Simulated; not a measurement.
La V, 53 electrons, occupied as [Kr] 4d10 5s1 5p6 (not the ground configuration). Method: Dirac Kohn-Sham, exchange-only PBE, spin-unpolarised, spherical densities, finite nucleus; Fermi nuclear charge, rms radius 4.855 fm; computed with a radial shooting solver on a logarithmic mesh with Libxc functionals.

Spin-orbit splittings of the eigenvalues, e(l+1/2) - e(l-1/2), with zeta = 2 splitting/(2l+1) and mean radii in bohr:

shell  occ.  splitting (eV)  zeta (eV)  <r> j=l-1/2  <r> j=l+1/2
2p        6           413.2      275.5      0.08990      0.09600
3p        6           80.53      53.68       0.2747       0.2867
3d       10           17.23      6.893       0.2577       0.2615
4p        6           17.18      11.45       0.6740       0.7008
4d       10           2.992      1.197       0.7598       0.7693
5p        6           2.863      1.909        1.664        1.728

Cost: the run behind this needed 0.16 s on one thread of Arm Neoverse N1. The host was shared with other jobs.
